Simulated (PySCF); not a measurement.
Several molecules and their computed UV-vis stick spectra, shuffled. Theory: TDDFT CAM-B3LYP/def2-SVPD, vertical, gas phase, core orbitals frozen in the response in PySCF. Geometries: GFN2-xTB; one conformer of each isolated species. Triplets are in the Tamm–Dancoff approximation.

A. `C=C1C[C@@H]1N`
B. `Cc1ccpcc1C#N`
C. `C[SiH2]CS[Si@@H](F)[SiH3]`
D. `O=[P@H]1C=C1F`
E. `Cc1cpcc(C#N)c1`

Lowest singlet levels (six at most, fewer where fewer were computed) with oscillator strengths:

1. 4.53 eV (f 0.039); 5.04 eV (f 0.100); 5.15 eV (f 0.010); 5.39 eV (f 0.009); 5.87 eV (f 0.511); 6.18 eV (f 0.366); T1 3.11 eV
2. 6.06 eV (f 0.001); 6.67 eV (f 0.007); 6.97 eV (f 0.035); 7.25 eV (f 0.266); 7.56 eV (f 0.169); 7.77 eV (f 0.005); T1 4.45 eV
3. 5.41 eV (f 0.007); 5.93 eV (f 0.015); 6.28 eV (f 0.012); 6.55 eV (f 0.065); 6.98 eV (f 0.037); 6.99 eV (f 0.018); T1 4.97 eV
4. 4.60 eV (f 0.015); 5.06 eV (f 0.016); 5.10 eV (f 0.050); 5.45 eV (f 0.004); 5.79 eV (f 0.481); 6.10 eV (f 0.457); T1 3.16 eV
5. 5.95 eV (f 0.004); 6.59 eV (f 0.002); 6.87 eV (f 0.015); 7.01 eV (f 0.021); 7.19 eV (f 0.020); 7.43 eV (f 0.031); T1 4.87 eV

Task: Which spectrum belongs to which structure?

Result: 1 = B, 2 = A, 3 = C, 4 = E, 5 = D.
- A: S1 at 6.06 eV, HOMO→LUMO (86%); Löwdin shares by element: HOMO nitrogen 52%, carbon 20% or more, hydrogen 6% or more (atoms not listed hold the other 21%); LUMO carbon 49% or more, hydrogen 10% or more (atoms not listed hold the other 41%); HOMO -8.46 and LUMO 1.06 eV.
- B: S1 at 4.53 eV, HOMO→LUMO (42%), HOMO→LUMO+1 (33%), HOMO-1→LUMO (16%); Löwdin shares by element: HOMO carbon 43% or more, phosphorus 28% (atoms not listed hold the other 30%); LUMO carbon 47% or more, phosphorus 19% (atoms not listed hold the other 34%); HOMO -8.57 and LUMO -1.08 eV; point group Cs.
- C: S1 at 5.41 eV, HOMO→LUMO (77%), HOMO→LUMO+1 (10%); Löwdin shares by element: HOMO sulfur 70%, carbon 10% or more, silicon 8% or more; LUMO silicon 50% or more, sulfur 16%, fluorine 6% (atoms not listed hold the other 28%); HOMO -8.41 and LUMO 0.27 eV.
- D: S1 at 5.95 eV, HOMO→LUMO (92%); Löwdin shares by element: HOMO oxygen 43%, carbon 29%, phosphorus 18%; LUMO carbon 62%, phosphorus 16%, fluorine 8%; HOMO -9.70 and LUMO 0.16 eV.
- E: S1 at 4.60 eV, HOMO→LUMO+1 (34%), HOMO-1→LUMO (33%), HOMO→LUMO (24%); Löwdin shares by element: HOMO carbon 47% or more, phosphorus 27% (atoms not listed hold the other 26%); LUMO carbon 46% or more, phosphorus 25% (atoms not listed hold the other 29%); HOMO -8.80 and LUMO -1.14 eV.
A and D have S1 within 0.11 eV of each other; their strongest listed levels stand at 7.25 eV (f 0.266) and 7.43 eV (f 0.031).
B and E have S1 within 0.07 eV of each other; their strongest listed levels stand at 5.87 eV (f 0.511) and 5.79 eV (f 0.481).

Timing: 5 timed runs behind this (TDDFT CAM-B3LYP/def2-SVPD; inputs of 7 to 18 atoms) took 7.8 s to 2.4 min of wall time each (median 57 s), on one thread of various Arm Neoverse processors (where recorded). Some hosts were shared with other jobs.
